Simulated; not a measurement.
Consider the substitution at a C–C bond: `[SiH3]CC[SiH2]Cl` + `BO` → `BOC[SiH2]Cl` + `C[SiH3]`.

Isolated molecules relaxed with PBE0-D4/def2-TZVP; ΔE leaves out vibrations. CBS: MP2 limit from def2 TZ/QZ plus the TZ coupled-cluster correction, frozen cores. This one scheme is used for every species. Functionals use def2-TZVPP. One conformer a species, not always the lowest.

```
          level  ΔE (eV)
         PBE-D4     0.47
         B2PLYP     0.40
            PBE     0.40
 MP2/def2-TZVPP     0.56
CCSD/def2-TZVPP     0.47
  HF/def2-QZVPP     0.32
 MP2/def2-QZVPP     0.57
   HF/CBS(def2)     0.32
```

**Question.** What does CCSD(T)/CBS give? (An estimate is asked.)

**Answer.** The program gave: +0.51 eV. The listed levels differ from it by -0.04, -0.11, -0.11, 0.05, -0.04, -0.19, 0.06, -0.19 eV.

Largest T1 diagnostic among the species: 0.014.

The D4 term adds +0.11 eV with B3LYP and +0.06 eV with PBE0; it sums over pairs of atoms, weighted by their polarisabilities, and B3LYP, whose exchange is more repulsive, gets the larger term. In def2-TZVPP, CCSD(T) changes the Hartree–Fock value by +0.17 eV (the triples alone add +0.01 eV) and MP2 changes it by +0.24 eV. From PBE to PBE0 (25 % exact exchange), in def2-TZVPP and without D4, ΔE moves by +0.04 eV.

B3LYP here is the variant with VWN-RPA as its local correlation; programs differ in this.

CCSD(T)/CBS has its own doubt, a few kJ/mol and more with outer-core shells, so smaller differences from it don't rank the levels.

Wall times of runs on species here (5 to 14 atoms): PBE-D4/def2-TZVPP single point (4 runs), 0.75 to 2.6 s each on 2 to 4 threads, plus one NVIDIA H100 GPU for one of the runs; CCSD(T)/def2-QZVPP single point, 37 s on 2 threads. They ran on AMD EPYC 7R13 or Arm Neoverse V2 (where recorded). Some hosts and some GPUs were shared, and the program was a development build.
